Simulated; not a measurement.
# Ligand exchange: GeH3Br + Cd(CH3)(SH) → GeH3(SH) + Cd(CH3)Br

Species: GeH3Br `[GeH3][Br]`, singlet; Cd(CH3)(SH), singlet; GeH3(SH), singlet; Cd(CH3)Br, singlet. The partners trade Br for SH: Ge–Br and Cd–SH bonds give way to Ge–SH and Cd–Br.

Shapes, held fixed at every level: PBE0-D4/def2-TZVP. Programs: an electronic-structure code. Electronic energies: no zero-point or thermal term.

```
                level                    kind  ΔE (kJ/mol)  less CCSD(T)/def2-TZVPP core time (sum over the molecules)
     SPW92/def2-TZVPP                     LDA        -21.1                     +3.7                              8.1 s
 r2SCAN-D4/def2-TZVPP                meta-GGA        -25.2                     -0.4                               32 s
r2SCAN0-D4/def2-TZVPP           global hybrid        -27.0                     -2.2                               28 s
   wB97M-V/def2-TZVPP  range-separated hybrid        -25.5                     -0.7                               63 s
   wB97X-V/def2-TZVPP  range-separated hybrid        -26.7                     -1.9                               52 s
       MP2/def2-TZVPP     perturbation theory        -22.1                     +2.7                                  –
        CCSD/def2-SVP   coupled cluster or CI        -32.4                     -7.6                                  –
   CCSD(T)/def2-TZVPP   coupled cluster or CI        -24.8                      0.0                            6.5 min
```

The highest level, CCSD(T)/def2-TZVPP, gives ΔE = -24.8 kJ/mol; the levels span -32.4 to -21.1. The column of differences is taken from that level and isn't an error. No measured value is set beside it here. For atoms past krypton def2 sets carry core potentials with scalar relativity. Relativity is left out for Br, Ge. Outer-core shells of Br, Cd, Ge are correlated, in sets that cover them unevenly. Core time is wall time times threads, on shared x86 and Arm servers, and rough.

Run times: 31 timed runs behind this (inputs of 5 to 7 atoms) took 0.4 s to 1.9 min of wall time each (median 3.7 s), on 2 to 4 threads of Arm Neoverse V2 (where recorded). Of these: r2SCAN-D4/def2-TZVPP single point (4 runs, 5 to 7 atoms), 1.6 to 8 s each; r2SCAN0-D4/def2-TZVPP single point (4 runs, 5 to 7 atoms), 1.7 to 5.5 s each; wB97M-V/def2-TZVPP single point (4 runs, 5 to 7 atoms), 3.5 to 14 s each; PBE0-D4/def2-TZVP vibrational analysis (3 runs, 5 to 6 atoms), 21 to 34 s each. The times give a sense of scale, and aren't a controlled comparison. Some hosts were shared with other jobs. The program was a development build.
